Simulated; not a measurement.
All values below come from an electronic-structure code with frozen-core CCSD(T)/cc-pVTZ // B3LYP-D3(BJ)/def2-TZVP. The geometry is that of the parent before the electron was removed.

Input:
```yaml
crystal:
  periodic: [false, false, false]
  atoms:
    - { symbol: O, position_ang: [2.788005, -0.817593, 0.28143] }
    - { symbol: Si, position_ang: [1.30532, -0.503392, 0.141948] }
    - { symbol: C, position_ang: [0.136719, 0.921572, -0.068045] }
    - { symbol: Si, position_ang: [-0.932091, -0.718137, -0.009667] }
    - { symbol: H, position_ang: [0.133994, 1.466831, -1.013085] }
    - { symbol: H, position_ang: [-0.000506, 1.617768, 0.760751] }
    - { symbol: H, position_ang: [-1.623232, -1.086994, -1.263389] }
    - { symbol: H, position_ang: [-1.808209, -0.880055, 1.170057] }
basis:
  gaussian: { orbitals: cc-pVTZ }
correlation:
  method: ccsd_t
total_charge: 1
magnetization:
  spin_polarized: true
  initial_magnetization: 1
```

Output:

```
WARN dft: RAYON_NUM_THREADS=2 ignored (pool sized by the plan → 2); use --threads N
Functional definition: HF
1063 factors; integrals over basis functions are off by at most 1.3e-3 eV
mean field evaluation 1: about -18836.6748 eV, gradient 4.9e1 eV
mean field evaluation 2: about -18836.6890 eV, gradient 4.9e1 eV
mean field evaluation 4: about -18846.5036 eV, gradient 9.0e0 eV
mean field evaluation 8: about -18847.0724 eV, gradient 7.2e-1 eV
mean field evaluation 16: about -18847.6146 eV, gradient 5.5e-3 eV
mean field evaluation 32: about -18846.9894 eV, gradient 9.7e-1 eV
mean field evaluation 64: about -18846.9517 eV, gradient 1.2e0 eV
mean field evaluation 96: about -18847.1610 eV, gradient 1.4e0 eV
mean field evaluation 128: about -18847.6128 eV, gradient 1.6e-1 eV
mean field evaluation 160: about -18842.6133 eV, gradient 8.2e0 eV
mean field evaluation 192: about -18846.8300 eV, gradient 3.1e-1 eV
mean field evaluation 224: about -18843.8064 eV, gradient 1.5e1 eV
mean field evaluation 256: about -18847.2256 eV, gradient 2.6e0 eV
mean field evaluation 288: about -18842.0451 eV, gradient 3.0e0 eV
mean field evaluation 320: about -18842.1889 eV, gradient 1.2e1 eV
mean field evaluation 352: about -18843.6301 eV, gradient 6.1e-1 eV
mean field evaluation 384: about -18844.4015 eV, gradient 5.1e-3 eV
mean field evaluation 416: about -18846.8318 eV, gradient 1.3e-2 eV
mean field evaluation 448: about -18847.6146 eV, gradient 1.3e-3 eV
mean field evaluation 480: about -18844.3150 eV, gradient 4.1e0 eV
mean field evaluation 512: about -18843.7151 eV, gradient 7.4e-1 eV
mean field evaluation 544: about -18847.4613 eV, gradient 1.3e0 eV
mean field evaluation 576: about -18843.3904 eV, gradient 5.7e-3 eV
mean field evaluation 608: about -18844.4014 eV, gradient 3.5e-3 eV
mean field evaluation 640: about -18844.6511 eV, gradient 7.1e-3 eV
mean field evaluation 672: about -18845.8665 eV, gradient 4.7e-3 eV
mean field evaluation 704: about -18842.8782 eV, gradient 3.4e0 eV
mean field evaluation 736: about -18842.3655 eV, gradient 4.0e0 eV
mean field evaluation 768: about -18842.8384 eV, gradient 5.3e0 eV
mean field evaluation 800: about -18843.3968 eV, gradient 9.9e0 eV
mean field -18847.61457383 eV, -692.6370602164 hartree, gradient 2.8e-6 eV, S^2 0.807255; 16 other end points of the search recorded, 0 dependent functions left out
determinant -18847.61457383 eV, -692.6370602164 hartree, with singles and doubles -18864.68356129 eV, -693.2643339357 hartree
determinant -18846.83183221 eV, -692.6082949925 hartree, with singles and doubles -18863.30271594 eV, -693.2135888050 hartree
determinant -18845.86650889 eV, -692.5728200146 hartree, with singles and doubles -18863.41307352 eV, -693.2176443713 hartree
determinant -18845.09363671 eV, -692.5444174859 hartree, with singles and doubles -18861.28088035 eV, -693.1392877174 hartree
determinant -18844.65114771 eV, -692.5281563151 hartree, with singles and doubles -18860.99802598 eV, -693.1288930112 hartree
determinant -18844.61828134 eV, -692.5269484984 hartree, with singles and doubles -18860.68244417 eV, -693.1172955937 hartree
determinant -18844.40144742 eV, -692.5189799988 hartree, with singles and doubles -18860.57354927 eV, -693.1132937798 hartree
12 core orbitals not correlated
reference -18847.61457383 eV, -692.6370602164 hartree; 11, 10 occupied and 161, 162 virtual orbitals, 1063 factors
second order -15.31821439 eV of doubles, -0.00000000 eV of singles
cycle   1  -16.85761207 eV  change    -1.4e0 eV  update   3.4e-2
cycle   2  -16.90816822 eV  change   -5.1e-2 eV  update   1.9e-2
cycle   3  -16.93106286 eV  change   -2.3e-2 eV  update   1.4e-2
cycle   4  -16.96697493 eV  change   -3.6e-2 eV  update   1.2e-2
cycle   5  -17.00259650 eV  change   -3.6e-2 eV  update   6.8e-3
cycle   6  -17.01853515 eV  change   -1.6e-2 eV  update   3.6e-3
cycle   7  -17.02352224 eV  change   -5.0e-3 eV  update   2.2e-3
cycle   8  -17.02695357 eV  change   -3.4e-3 eV  update   1.6e-3
cycle   9  -17.02578647 eV  change    1.2e-3 eV  update   1.0e-3
cycle  10  -17.02455935 eV  change    1.2e-3 eV  update   6.7e-4
cycle  11  -17.02454069 eV  change    1.9e-5 eV  update   3.1e-4
cycle  12  -17.02400621 eV  change    5.3e-4 eV  update   1.4e-4
cycle  13  -17.02404534 eV  change   -3.9e-5 eV  update   5.4e-5
cycle  14  -17.02400463 eV  change    4.1e-5 eV  update   2.6e-5
cycle  15  -17.02401018 eV  change   -5.6e-6 eV  update   1.2e-5
perturbative correction -0.86217408 eV, -0.0316843130 hartree
Total energy: -18865.50075810 eV, -693.2943653643 hartree
```

The T1 diagnostic of this doublet cation is 0.080, well above the usual range for a single-reference treatment, so the CCSD(T) energy should be taken with caution.

Cost: very roughly 8 core-minutes.
